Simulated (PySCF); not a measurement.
Order these species by their calculated properties.

Species are written as SMILES; each is one conformer at its optimised geometry, gas phase, non-relativistic unless stated. Electronic properties by PySCF.

Dipoles, sizes and rotational constants follow the conformer. The torsions of the flexible species, by atom-mapped SMILES:
- `[CH3:1][O:2][CH2:3][c:4]1[cH:5][nH:6][cH:7][n:8]1`: C1–O2–C3–C4 68°, O2–C3–C4–C5 66°
- `[CH3:1][NH:2][C:3](=[O:4])[C@H:5]([CH3:6])[C:7]#[N:8]`: C1–N2–C3–O4 -2°, N2–C3–C5–C6 84°
- `[CH3:1][O:2][c:3]1[cH:4][cH:5][n:6]([CH3:7])[n:8]1`: C1–O2–C3–C4 180°

The conformers of `O[C@H]1C=CCC1` aren't listed.

Question: Rank by electronic spatial extent ⟨r²⟩ about the centre of nuclear charge, highest first (PBE0/def2-SVPD at GFN2-xTB geometries).
A. `CC1=COCC1`
B. `COc1ccn(C)n1`
C. `CNC(=O)[C@H](C)C#N`
D. `COCc1c[nH]cn1`

Answer: C (1024 bohr²), B (1005 bohr²), D (993 bohr²), A (563 bohr²).

Question: Give the two extremes of that set in Å².

Answer: `CC1=COCC1`: 158 Å²; `CNC(=O)[C@H](C)C#N`: 287 Å².

Question: Rank by lowest singlet excitation, highest first (TDDFT PBE0/def2-SVPD at GFN2-xTB geometries).
A. `CC1CCOC=1`
B. `COCc1c[nH]cn1`
C. `COC1=NN(C)C=C1`
D. `O[C@H]1C=CCC1`

Answer: D (6.60 eV), B (6.04 eV), C (5.94 eV), A (5.44 eV).

Question: Give the two extremes of that set as wavelengths.

Answer: `CC1=COCC1`: 228 nm; `O[C@H]1C=CCC1`: 188 nm.

Question: Rank by HOMO–LUMO gap, lowest first (PBE0/def2-SVPD at GFN2-xTB geometries).
A. `CNC(=O)[C@H](C)C#N`
B. `CC1=COCC1`
C. `COCc1c[nH]cn1`
D. `COc1ccn(C)n1`
E. `O[C@H]1C=CCC1`

Answer: B (6.59 eV), D (6.80 eV), C (7.09 eV), E (7.52 eV), A (7.86 eV).

Question: Rank by dipole moment, lowest first (PBE0/def2-SVPD at GFN2-xTB geometries).
A. `[C@H](C(=O)NC)(C#N)C`
B. `COc1ccn(C)n1`
C. `C1=C(C)CCO1`
D. `C(OC)c1c[nH]cn1`

Answer: C (1.45 D), B (2.21 D), A (2.56 D), D (3.73 D).

Question: Rank by lowest triplet excitation (Tamm–Dancoff), highest first (TDA PBE0/def2-SVPD at GFN2-xTB geometries).
A. `COC1=NN(C)C=C1`
B. `C1=C[C@@H](CC1)O`
C. `C1(=COCC1)C`
D. `CNC(=O)[C@H](C)C#N`

Answer: D (5.30 eV), A (4.52 eV), B (4.38 eV), C (3.97 eV).

Question: Rank by HOMO energy, highest first (PBE0/def2-SVPD at GFN2-xTB geometries).
A. `CC1=COCC1`
B. `c1(COC)c[nH]cn1`
C. `CNC(=O)[C@H](C)C#N`
D. `n1n(ccc1OC)C`

Answer: A (-5.88 eV), D (-6.28 eV), B (-6.70 eV), C (-7.91 eV).

Question: By how much do the two ends of that ranking differ?

Answer: By 2.03 eV, between `CC1=COCC1` and `CNC(=O)[C@H](C)C#N`.

Cost: 5 timed runs behind this (TDDFT PBE0/def2-SVPD; inputs of 14 to 16 atoms) took 21 s to 1.7 min of wall time each (median 35 s), on one thread of Arm Neoverse V1 or Intel Xeon Platinum 8488C (where recorded). Some hosts were shared with other jobs.
